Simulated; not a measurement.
`C[SiH2][GeH2][F]` + `[NH2][Al]([OH])[SiH3]` → `C[O][Al]([NH2])[SiH3]` + `[F][GeH2][SiH3]`  (substitution at a C–Si bond)

Computed with an electronic-structure code on PBE0-D4/def2-TZVP structures; ΔE is electronic, products minus reactants. CBS: MP2 limit from def2 TZ/QZ plus the TZ coupled-cluster correction, frozen cores. For Ge outer-core shells are correlated without core-valence functions, which leaves a few kJ/mol of doubt a bond. Scalar relativity is left out up to krypton. One conformer a species, not always the lowest.

`C[SiH2][GeH2][F]`:

Cartesian coordinates in Å:
```
C 0.696 -0.713 1.418
Si -0.482 0.500 0.618
Ge -0.395 0.273 -1.756
F 1.309 0.360 -2.173
H 1.711 -0.552 1.051
H 0.410 -1.742 1.189
H 0.698 -0.591 2.503
H -0.128 1.904 0.960
H -1.889 0.259 1.045
H -0.861 -1.096 -2.290
H -1.068 1.398 -2.565
```

`[NH2][Al]([OH])[SiH3]`:

Cartesian coordinates in Å:
```
N 1.085 -1.060 1.396
Al -0.275 -0.410 0.483
O -1.820 -0.915 0.978
Si 0.089 1.128 -1.384
H 1.009 -1.695 2.174
H 2.050 -0.844 1.209
H -2.631 -0.632 0.562
H -0.466 0.587 -2.658
H 1.537 1.400 -1.611
H -0.577 2.442 -1.150
```

`C[O][Al]([NH2])[SiH3]`:

```xyz
13

C     0.182   -1.477    1.825
O     0.925   -0.895    0.798
Al    0.578    0.185   -0.454
N     1.910    0.625   -1.520
Si   -1.672    1.089   -0.767
H    -0.870   -1.161    1.821
H     0.203   -2.569    1.736
H     0.607   -1.212    2.799
H     2.855    0.285   -1.439
H     1.827    1.257   -2.299
H    -1.743    2.020   -1.929
H    -2.671    0.008   -1.004
H    -2.133    1.845    0.434
```

`[F][GeH2][SiH3]`:

Z-matrix (Å, degrees):
```
Ge
Si 1 2.384
F 1 1.751 2 106.5
H 1 1.539 2 114.3 3 -115.9
H 1 1.539 2 114.3 3 115.9
H 2 1.487 1 108.6 3 179.8
H 2 1.484 1 109.6 3 60.2
H 2 1.484 1 109.6 3 -60.7
```

```json
{"species": "`C[SiH2][GeH2][F]`", "MP2/CBS(def2) energy (Eh)": "-2507.21808"}
{"species": "`[NH2][Al]([OH])[SiH3]`", "MP2/CBS(def2) energy (Eh)": "-664.61274"}
{"species": "`C[O][Al]([NH2])[SiH3]`", "MP2/CBS(def2) energy (Eh)": "-703.83015"}
{"species": "`[F][GeH2][SiH3]`", "MP2/CBS(def2) energy (Eh)": "-2467.95773"}
```

(1) Work out ΔE.

Largest T1 diagnostic among the species: 0.013.

Answers

(1) ΔE = (-703.83015) + (-2467.95773) − (-2507.21808) − (-664.61274) = 0.04294 Eh = +26.9 kcal/mol. CCSD(T)/CBS gives +24.9 kcal/mol.

In def2-TZVPP, CCSD(T) changes the Hartree–Fock value by +3.6 kcal/mol (the triples alone add +0.3 kcal/mol) and MP2 changes it by +5.6 kcal/mol.

Wall times of runs on species here (8 to 13 atoms): PBE0-D4/def2-TZVPP single point (4 runs), 2.6 to 4.1 s each on 2 to 4 threads; PBE0-D4/def2-TZVP relaxation (4 runs), 20 s to 2 min each on 2 to 4 threads; CCSD(T)/def2-TZVPP single point (4 runs), 7 s to 4.2 min each on 2 to 4 threads, plus one NVIDIA H100 GPU for one of the runs; PBE0-D4/def2-TZVP vibrational analysis (3 runs), 82 s to 2.8 min each on 2 to 4 threads. They ran on various AMD EPYC and Arm Neoverse processors (where recorded). Some hosts and some GPUs were shared, and the program was a development build.
